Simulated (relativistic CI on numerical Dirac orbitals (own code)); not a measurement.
**Electric-dipole lines of Ds XXXIII**

Calculated at this level of theory: Dirac-Coulomb-Breit CI, separate exchange-only KLI orbitals for each configuration, QED by a radiative potential, unscaled Slater integrals (own radial code, finite nucleus).

Configurations in the expansion (outside the closed core [Kr] 4d10 4f14): 5s2 5p6 5d10, 5s2 5p6 5d9 5f, 5s2 5p6 5d9 6s, 5s2 5p6 5d9 5g, 5s2 5p5 5d10 5f, 5s2 5p6 5d9 6p, 5s2 5p5 5d10 5g, 5s 5p6 5d10 5f, 5s2 5p6 5d9 6d, 5s2 5p5 5d10 6s, 5s 5p6 5d10 5g, 5s2 5p6 5d9 6f, 5s2 5p6 5d9 7s, 5s2 5p5 5d10 6p, 5s2 5p6 5d9 7p, 5s2 5p6 5d9 6g, 5s2 5p6 5d9 7d, 5p6 5d10 5f2, 5p6 5d9 5f3, 5p6 5d9 5f2 6s, 5p6 5d9 5f2 5g, 5p5 5d10 5f3, 5p6 5d9 5f2 6p, 5p5 5d10 5f2 5g. Double excitations out of closed p, d and f shells are left out; levels of such configurations are missing from the list, as are those of other unlisted configurations, and high levels can miss mixing partners. These lack a partner that the ground configuration has and come out too high: 5s2 5p6 5d9 6d, 5s2 5p5 5d10 6s, 5s2 5p6 5d9 6f, 5s2 5p6 5d9 7s, 5s2 5p5 5d10 6p.

```csv
λ vac (Å),Lower,Upper,A (s⁻¹),E lower (Ry),E upper (Ry)
32.634,5s2 5p6 5d9 5f 3H°_5 [20],5s2 5p5 5d10 5f 3G_4 [134],4.97e+12,17.2302,45.1543
32.637,5s2 5p6 5d9 5f 3H°_4 [16],5s2 5p5 5d10 5f 3G_3 [124],5.16e+12,16.5388,44.4605
40.536,5s2 5p6 5d10 1S_0 [1],5s2 5p6 5d9 6p 3D°_1 [29],2.79e+12,0.0000,22.4805
47.433,5s2 5p6 5d10 1S_0 [1],5s2 5p6 5d9 5f 1P°_1 [25],1.03e+13,0.0000,19.2118
56.845,5s2 5p6 5d9 5f 3D°_2 [5],5s2 5p6 5d9 5g 3F_2 [53],1.29e+12,14.2350,30.2656
57.539,5s2 5p6 5d9 5f 3F°_3 [6],5s2 5p6 5d9 5g 3G_3 [51],1.06e+12,14.3965,30.2339
57.644,5s2 5p6 5d9 5f 1D°_2 [9],5s2 5p5 5d10 5f 3D_3 [56],1.29e+12,14.7385,30.5471
57.780,5s2 5p6 5d9 5f 3F°_3 [6],5s2 5p6 5d9 5g 3G_4 [50],8.42e+11,14.3965,30.1677
58.561,5s2 5p6 5d9 5f 3F°_4 [10],5s2 5p5 5d10 5f 3F_4 [55],9.52e+11,14.9577,30.5186
58.602,5s2 5p6 5d9 5f 3G°_4 [7],5s2 5p6 5d9 5g 1H_5 [47],1.09e+12,14.4325,29.9827
58.603,5s2 5p6 5d9 5f 3H°_4 [16],5s2 5p6 5d9 5g 3I_5 [65],1.42e+12,16.5388,32.0887
58.728,5s2 5p6 5d9 5f 3H°_5 [4],5s2 5p6 5d9 5g 3I_6 [46],1.39e+12,14.1991,29.7158
59.242,5s2 5p6 5d9 5f 3F°_4 [10],5s2 5p6 5d9 5g 3G_5 [54],9.19e+11,14.9577,30.3398
60.534,5s2 5p6 5d9 5f 3G°_4 [22],5s2 5p6 5d9 5g 3H_5 [75],1.31e+12,17.4415,32.4953
60.611,5s2 5p6 5d9 5f 3H°_6 [8],5s2 5p6 5d9 5g 3I_7 [44],1.32e+12,14.6614,29.6961
60.755,5s2 5p6 5d9 5f 3H°_5 [20],5s2 5p6 5d9 5g 3I_6 [67],1.35e+12,17.2302,32.2293
60.756,5s2 5p6 5d9 5f 3G°_5 [11],5s2 5p6 5d9 5g 3H_6 [48],1.22e+12,15.0675,30.0663
61.212,5s2 5p6 5d9 5f 3H°_5 [4],5s2 5p5 5d10 5f 3G_4 [41],8.48e+11,14.1991,29.0863
61.988,5s2 5p6 5d9 5f 3H°_6 [8],5s2 5p5 5d10 5f 3G_5 [43],6.34e+11,14.6614,29.3620
94.561,5s2 5p6 5d9 6s 3D_3 [14],5s2 5p6 5d9 6p 3F°_4 [30],4.77e+11,16.1818,25.8187
```

Terms are leading LS components. Brackets give the number of a level in order of energy, since labels repeat. The list gives strong lines, with weight on those to low levels, without lines whose two gauges differ by over a factor of 2.5, among the lowest 195 of 4126 levels, so that lines to higher ones, which can be the strongest, are missing. Levels whose partners in the same complex of configurations lie outside the list can be far off, and so can their lines. Rates are taken at the computed energies, electric ones in the length gauge.

At this charge energies of transitions that change n are usually good to better than 1 %, and those within a shell (Δn = 0) to a few per cent.

LS names give the leading component of a level, which can be under half, so a name can repeat, a term be missing and a line seem to break the LS rules.

The calculation behind this took 5.3 s of wall time on one thread of Arm Neoverse V1. The host was shared, so the time is rough.
